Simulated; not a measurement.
A set of 12 reactions (redistribution), with CCSD(T)/CBS values in kJ/mol:

| reaction | ΔE |
| --- | --- |
| `C[BH][AlH][OH]` + `BC(C)F` → `[BH2][AlH][OH]` + `CBC(C)F` | -11.7 |
| `CC1=CC(C(F)(F)F)=[O+][Ti-]([OH])([F])([F])[O]1` + `CO[SiH]([SiH3])Cl` → `CC1=CC(C(F)(F)F)=[O+][Ti-]([F])([F])([Cl])[O]1` + `CO[SiH](O)[SiH3]` | -15.3 |
| `O[SiH2]/C=C\[SiH](O)O` + `CO[SiH3]` → `O[SiH](O)/C=C/[SiH3]` + `OCO[SiH3]` | 151.0 |
| `[CH3][Ga]([CH3])[NH2]` + `N#CB(N)O` → `[CH3][Ga]([CH3])[C]#N` + `NB(N)O` | -26.3 |
| `C[SiH2]CF` + `CS[SiH2]I` → `C[SiH](I)CF` + `CS[SiH3]` | -4.3 |
| `B[CH2][SnH2][Cl]` + `C#CB(C)F` → `C#[C][SnH2][Cl]` + `BCB(C)F` | 29.1 |
| `BO[SiH](C)F` + `O[SiH2]O[SiH2]F` → `C[SiH](F)O[SiH2]O` + `BO[SiH2]F` | -0.4 |
| `C[SiH2]BO[SiH3]` + `O=C[S][GaH2]` → `C[SiH2][S][GaH2]` + `O=CBO[SiH3]` | -101.9 |
| `[OH][Al]([Cl])[Br]` + `N[Si](F)([SiH3])Cl` → `[NH2][Al]([OH])[Br]` + `F[Si]([SiH3])(Cl)Cl` | 35.2 |
| `C#[C][Al]([NH2])[F]` + `C[CH2][AlH][O][SiH3]` → `[NH2][Al]([F])[O][SiH3]` + `C#[C][AlH][CH2]C` | 6.5 |
| `CC[Si]O[SiH3]` + `CC1[SiH2]S1` → `[SiH3]C1[SiH2]S1` + `CC[Si]OC` | 145.3 |
| `OBN[SiH2]O` + `[SiH3][Al]([SiH3])[SiH3]` → `O[BH][Al]([SiH3])[SiH3]` + `O[SiH2]N[SiH3]` | 96.8 |

Isolated molecules relaxed with PBE0-D4/def2-TZVP; ΔE leaves out vibrations. CCSD(T)/CBS is the MP2 limit (def2-TZVPP, def2-QZVPP) plus CCSD(T) − MP2 in def2-TZVPP, frozen cores. Double bonds are as drawn, so ΔE can hold a change between cis and trans. Functionals use def2-TZVPP. B3LYP here is the variant with VWN-RPA as its local correlation; programs differ in this. def2 core potentials past Kr. For Br, Ga, I, Sn, Ti outer-core shells are correlated without core-valence functions, which leaves a few kJ/mol of doubt a bond. Scalar relativity is left out up to krypton. Each species was taken in one conformer, which may not be the lowest.

Q: Give the mean, mean absolute and largest difference (level minus CCSD(T)/CBS, kJ/mol) for: PBE-D4, r2SCAN-D4, PBE0-D4, B3LYP-D4, ωB97X-V, B2PLYP, PBE0, B3LYP, SCS-MP2/def2-TZVPP, CCSD(T)/def2-TZVPP, HF/def2-QZVPP, SCS-MP2/def2-QZVPP, MP2/CBS(def2), CCSD/CBS(def2). (An estimate is asked.)

A: the program gave:
```tsv
level	mean	mean absolute	largest
PBE-D4	2.6	7.4	26.5
r2SCAN-D4	1.8	3.4	16.2
PBE0-D4	1.0	4.0	13.5
B3LYP-D4	1.3	2.5	11.4
ωB97X-V	-1.2	3.0	-7.9
B2PLYP	0.5	1.9	10.7
PBE0	1.0	4.8	18.1
B3LYP	1.3	3.7	20.2
SCS-MP2/def2-TZVPP	-1.1	1.9	-5.2
CCSD(T)/def2-TZVPP	-0.9	1.7	-5.1
HF/def2-QZVPP	-3.3	7.4	-18.8
SCS-MP2/def2-QZVPP	-0.6	2.1	-6.3
MP2/CBS(def2)	0.6	2.4	7.4
CCSD/CBS(def2)	-0.3	1.6	3.2
```

The largest T1 diagnostic in the set is 0.021, for `CC1=CC(C(F)(F)F)=[O+][Ti-]([F])([F])([Cl])[O]1` (customary mark 0.02).

CCSD(T)/CBS is a level of theory with its own doubt, and the functionals carry their triple-zeta basis error, so these figures describe this set and don't rank the functionals.

Wall-clock times of runs on species here (5 to 19 atoms): PBE-D4/def2-TZVPP single point (48 runs), 1.1 to 63 s each on 2 to 11 threads, plus one NVIDIA H100 GPU for 5 of the runs; r2SCAN-D4/def2-TZVPP single point (48 runs), 2 to 48 s each on 2 to 11 threads, plus one NVIDIA H100 GPU for 5 of the runs; wB97X-V/def2-TZVPP single point (48 runs), 3.1 to 22 s each on 2 to 11 threads, plus one NVIDIA H100 GPU for 5 of the runs; CCSD(T)/def2-QZVPP single point, 13 s on one NVIDIA H100 GPU, with 2 threads; PBE0-D4/def2-TZVP relaxation (48 runs), 6.5 s to 3 min each on 2 to 11 threads, plus one NVIDIA H100 GPU for 8 of the runs; PBE0-D4/def2-TZVP vibrational analysis (33 runs), 39 s to 4.1 min each on 2 to 4 threads, plus one NVIDIA H100 GPU for 2 of the runs. They ran on various AMD EPYC and Arm Neoverse processors (where recorded). Some hosts and some GPUs were shared with other jobs. The program was a development build.
